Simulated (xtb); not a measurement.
C3H9Sb, charge -1, doublet, at the geometry of the source list (a state made from the parent by changing its charge; the spin is typed, not shown lowest); GFN2-xTB in xtb 6.7.1.

A correct input:

Here is a job for xtb.
```
$ xtb mol.xyz --gfn 2 --chrg -1 --uhf 1 --json

# file mol.xyz
13

Sb    -0.00200000     0.01770000     1.22880000
C      0.18730000    -1.81640000     0.08130000
H      0.84370000    -2.51580000     0.59200000
H      0.59880000    -1.58780000    -0.89860000
H     -0.79230000    -2.27250000    -0.03440000
C      1.46900000     1.08240000     0.04220000
H      2.46560000     0.71800000     0.26500000
H      1.42780000     2.14210000     0.26600000
H      1.25900000     0.93180000    -1.01090000
C     -1.65400000     0.73500000     0.01980000
H     -2.56070000     0.20220000     0.28500000
H     -1.43260000     0.56960000    -1.02890000
H     -1.80950000     1.79370000     0.19270000
```

It converges to -13.26659 Eh.

Edit:
```diff
-$ xtb mol.xyz --gfn 2 --chrg -1 --uhf 1 --json
+$ xtb mol.xyz --gfn 2 --chrg -1 --uhf 2 --json
```

Q: What does the program do after this edit?

A: --uhf was given the multiplicity, not the number of unpaired electrons. The program accepts it and gives the same energy as the correct input, -13.26659 Eh, so here the slip does no harm.

Edit:
```diff
-$ xtb mol.xyz --gfn 2 --chrg -1 --uhf 1 --json
+$ xtb mol.xyz --gfn 3 --chrg -1 --uhf 1 --json
```

Q: What happens when this is run?

A: --gfn 3 names no method. The program accepts it and gives the same energy as the correct input, -13.26659 Eh, so here the slip does no harm.

Edit:
```diff
-H     -2.56070000     0.20220000     0.28500000
+H    -2,56070000    0.20220000    0.28500000
```

Q: What does the program do after this edit?

A: A coordinate of atom 11 has a decimal comma. The run ends without an error, but with the wrong result: -12.99797 Eh against -13.26659 Eh for the correct input (168.6 kcal/mol). Signs: gap 0.18 eV in place of 0.12 eV; gradient norm 1.540 Eh/bohr in place of 0.121 Eh/bohr.

Edit:
```diff
-$ xtb mol.xyz --gfn 2 --chrg -1 --uhf 1 --json
+$ xtb mol.xyz --gfn 2 --chrg -1 --uhf 1 --optimise --json
```

Q: What does the program do after this edit?

A: An option is misspelt. The program ignores the option; the run is otherwise unchanged.
